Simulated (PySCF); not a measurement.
Screening by computed properties: pick the candidate that meets the target.

Each SMILES stands for a single optimised conformer of the isolated species, non-relativistic unless stated. Electronic properties by PySCF.

Dipoles, sizes and rotational constants follow the conformer. The torsions of the flexible species, by atom-mapped SMILES:
- `[CH3:1][C:2](=[O:3])[O:4][C@@:5]1([C:6]#[N:7])[O:8][C@H:9]1[CH3:10]`: C1–C2–O4–C5 -177°, C2–O4–C5–C6 78°
- `[CH3:1][CH2:2][CH:3]([SeH:4])[CH2:5][CH3:6]`: C1–C2–C3–Se4 62°, C2–C3–C5–C6 171°, H–Se4–C3–C2 64°
- `[CH:1]#[C:2][P@:3]([CH3:4])(=[NH:5])[CH2:6][C:7]([CH3:8])=[O:9]`: C2–P3–C6–C7 -178°, P3–C6–C7–C8 -91°
- `[CH3:1][CH2:2][CH2:3][N:4]1[BH:5][CH:6]=[CH:7][CH:8]=[C:9]1[Cl:10]`: C1–C2–C3–N4 180°, C2–C3–N4–B5 -94°
- `[CH2:1]=[C:2]1[CH:3]=[C:4]([C:5]([F:6])([F:7])[F:8])/[C:9]1=[CH:10]/[O:11][CH3:12]`: C3–C4–C5–F6 10°, C9–C10–O11–C12 -175°

Problem. Wanted: smallest rotational constant below 0.5 GHz (PBE0-D3(BJ)/def2-SVP) and dipole moment below 4 D (PBE0/def2-SVPD), at PBE0-D3(BJ)/def2-SVP geometries. Which candidate meets both?
A. `C=C1C=C(C(F)(F)F)/C1=C/OC`
B. `CC(=O)O[C@@]1(C#N)O[C@H]1C`
C. `CCC([SeH])CC`
D. `C#C[P@](C)(=N)CC(C)=O`
E. `CCCN1BC=CC=C1Cl`

Solution. A. Computed values:
```
                   species  smallest rotational constant  dipole moment
 C=C1C=C(C(F)(F)F)/C1=C/OC                     0.449 GHz         2.62 D
           CCCN1BC=CC=C1Cl                     0.601 GHz         1.02 D
     C#C[P@](C)(=N)CC(C)=O                     0.835 GHz         3.16 D
CC(=O)O[C@@]1(C#N)O[C@H]1C                     0.913 GHz         4.47 D
              CCC([SeH])CC                     1.077 GHz         1.63 D
```

Problem. Wanted: HOMO–LUMO gap below 5.2 eV (PBE0/def2-SVPD) and electronic spatial extent ⟨r²⟩ about the centre of nuclear charge above 1450 bohr² (PBE0/def2-SVPD), at PBE0-D3(BJ)/def2-SVP geometries. Which candidate meets both?
A. `CC(=O)O[C@@]1(C#N)O[C@H]1C`
B. `CCCN1BC=CC=C1Cl`
C. `C#C[P@](C)(=N)CC(C)=O`
D. `C=C1C=C(C(F)(F)F)/C1=C/OC`
E. `CCC([SeH])CC`

Solution. D. Computed values:
```csv
species,HOMO–LUMO gap,electronic spatial extent ⟨r²⟩ about the centre of nuclear charge
C=C1C=C(C(F)(F)F)/C1=C/OC,4.93 eV,2380 bohr²
CCCN1BC=CC=C1Cl,5.51 eV,1903 bohr²
C#C[P@](C)(=N)CC(C)=O,5.83 eV,1530 bohr²
CCC([SeH])CC,6.52 eV,1128 bohr²
CC(=O)O[C@@]1(C#N)O[C@H]1C,8.16 eV,1368 bohr²
```

Problem. Wanted: static isotropic polarisability above 110 au (PBE0/def2-SVPD) and lowest singlet excitation below 4.6 eV (TDDFT PBE0/def2-SVPD), at PBE0-D3(BJ)/def2-SVP geometries. Which candidate meets both?
A. `CCC([SeH])CC`
B. `O1[C@@H](C)[C@]1(OC(=O)C)C#N`
C. `C=C1C=C(C(F)(F)F)/C1=C/OC`
D. `C(C[P@](C#C)(=N)C)(C)=O`

Solution. C. Computed values:
| species | static isotropic polarisability | lowest singlet excitation |
| --- | --- | --- |
| O1[C@@H](C)[C@]1(OC(=O)C)C#N | 82.4 au | 5.85 eV |
| CCC([SeH])CC | 91.6 au | 4.89 eV |
| C(C[P@](C#C)(=N)C)(C)=O | 106.1 au | 4.38 eV |
| C=C1C=C(C(F)(F)F)/C1=C/OC | 111.0 au | 3.91 eV |

Wall times with 17 to 21 atoms in the input: PBE0-D3(BJ)/def2-SVP geometry optimisation (5 runs), 2 to 5.7 min each; TDDFT PBE0/def2-SVPD (5 runs), 57 s to 13 min each. They ran on 1 to 2 threads of AMD EPYC 7R43 or Arm Neoverse N1 (where recorded). This isn't a like-for-like benchmark. Some hosts were shared with other jobs, which can slow a run.
